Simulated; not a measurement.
Consider the substitution at a C–Si bond: `C=C[SiH](Cl)Br` + `OCO` → `C=COCO` + `Cl[SiH2]Br`.

Computed with an electronic-structure code on PBE0-D4/def2-TZVP structures; ΔE is electronic, products minus reactants. CBS: MP2 limit from def2 TZ/QZ plus the TZ coupled-cluster correction, frozen cores. This one scheme is used for every species. Functionals use def2-TZVPP. B3LYP here is the variant with VWN-RPA as its local correlation; programs differ in this. For Br outer-core shells are correlated without core-valence functions, which leaves a few kJ/mol of doubt a bond. Scalar relativity is left out up to krypton. One conformer a species, not always the lowest.

```json
{"level": "r2SCAN-D4", "ΔE (kcal/mol)": "14.5", "difference from CCSD(T)/CBS": "-2.9"}
{"level": "PBE0-D4", "ΔE (kcal/mol)": "15.4", "difference from CCSD(T)/CBS": "-2.0"}
{"level": "B3LYP-D4", "ΔE (kcal/mol)": "15.4", "difference from CCSD(T)/CBS": "-2.0"}
{"level": "r2SCAN", "ΔE (kcal/mol)": "14.3", "difference from CCSD(T)/CBS": "-3.1"}
{"level": "B3LYP", "ΔE (kcal/mol)": "14.3", "difference from CCSD(T)/CBS": "-3.1"}
{"level": "MP2/def2-TZVPP", "ΔE (kcal/mol)": "17.7", "difference from CCSD(T)/CBS": "0.3"}
{"level": "SCS-MP2/def2-TZVPP", "ΔE (kcal/mol)": "16.9", "difference from CCSD(T)/CBS": "-0.5"}
{"level": "CCSD/def2-TZVPP", "ΔE (kcal/mol)": "16.5", "difference from CCSD(T)/CBS": "-0.9"}
{"level": "CCSD(T)/def2-TZVPP", "ΔE (kcal/mol)": "16.5", "difference from CCSD(T)/CBS": "-0.9"}
{"level": "MP2/def2-QZVPP", "ΔE (kcal/mol)": "18.2", "difference from CCSD(T)/CBS": "0.8"}
{"level": "CCSD(T)/CBS", "ΔE (kcal/mol)": "17.4", "difference from CCSD(T)/CBS": "0"}
```

Largest T1 diagnostic among the species: 0.012.

In def2-TZVPP, CCSD(T) changes the Hartree–Fock value by +1.7 kcal/mol (the triples alone add −0.0 kcal/mol) and MP2 changes it by +3.0 kcal/mol. The D4 term adds +1.1 kcal/mol with B3LYP and +0.6 kcal/mol with PBE0; it sums over pairs of atoms, weighted by their polarisabilities, and B3LYP, whose exchange is more repulsive, gets the larger term. From PBE to PBE0 (25 % exact exchange), in def2-TZVPP and without D4, ΔE moves by +0.8 kcal/mol.

CCSD(T)/CBS has its own doubt, a few kJ/mol and more with outer-core shells, so smaller differences from it don't rank the levels.

Wall-clock times of runs on species here (5 to 11 atoms): PBE0-D4/def2-TZVPP single point (4 runs), 1 to 4.1 s each on 2 to 4 threads; CCSD(T)/def2-QZVPP single point, 3.1 s on one NVIDIA H100 GPU, with 2 threads; r2SCAN-D4/def2-TZVPP single point (4 runs), 1.9 to 6.5 s each on 2 to 4 threads; PBE0-D4/def2-TZVP relaxation (4 runs), 6 to 37 s each on 2 to 4 threads; PBE0-D4/def2-TZVP vibrational analysis (2 runs), 38 s to 2.5 min each on 2 to 4 threads; CCSD(T)/def2-TZVPP single point (4 runs), 11 s to 3.8 min each on 2 to 4 threads. They ran on various AMD EPYC and Arm Neoverse processors (where recorded). Some hosts and some GPUs were shared with other jobs. The program was a development build.
